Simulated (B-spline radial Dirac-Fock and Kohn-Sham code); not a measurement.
Core and valence levels of Po⁷⁶⁺

System: polonium as Po⁷⁶⁺, [He] 2s2 2p4; nuclear rms radius 5.5628 fm (A = 209).

The run's input, task.json:

```json
{"items": [{
  "Z": 84,
  "q": 76,
  "cfg": [[1, 0, 2], [2, 0, 2], [2, 1, 4]],
  "A": 209,
  "rrms": 5.5628,
  "do": ["binding"]
}]}
```

Run with: `python xray_run.py task.json out`

Model: Dirac-Fock ΔSCF + Breit + QED. Program: a B-spline atomic structure program. No correlation. Energies are counted from the vacuum level.

All terms are in eV, carry their sign (relaxation lowers the binding energy) and add up to the binding energy; ⟨r⟩ is the mean radius of the orbital in the initial state.

| subshell | −ε (Koopmans) | relaxation | Breit | QED | binding energy | ⟨r⟩ (bohr) |
| --- | --- | --- | --- | --- | --- | --- |
| 1s | 102102.2 | -19.40 | -313.15 | -187.52 | 101582.1 | 0.016 |
| 2s | 24567.2 | -2.07 | -36.36 | -31.17 | 24497.6 | 0.063 |
| 2p | 22375.4 | -2.54 | -39.87 | -3.62 | 22329.4 | 0.060 |

For the deepest level, K (1s), the Breit terms make up -0.308 % of the binding energy, QED -0.185 % and orbital relaxation -0.019 %.

Going to the tabulated ground configuration of the next ion removes an electron from L2,3 (2p), computed at 22329.4 eV. NIST lists 21470 ± 110 eV as the ionisation energy of this species (theoretical), -859.36 eV from the computed value. Where a p, d or f shell is open in either ion the computed value averages over both j values and all terms, while the table refers to the lowest levels; that difference holds spin-orbit splitting (largest in heavy or highly charged ions), term energies where several electrons share open shells, and correlation, and it can reach 10 % or more.
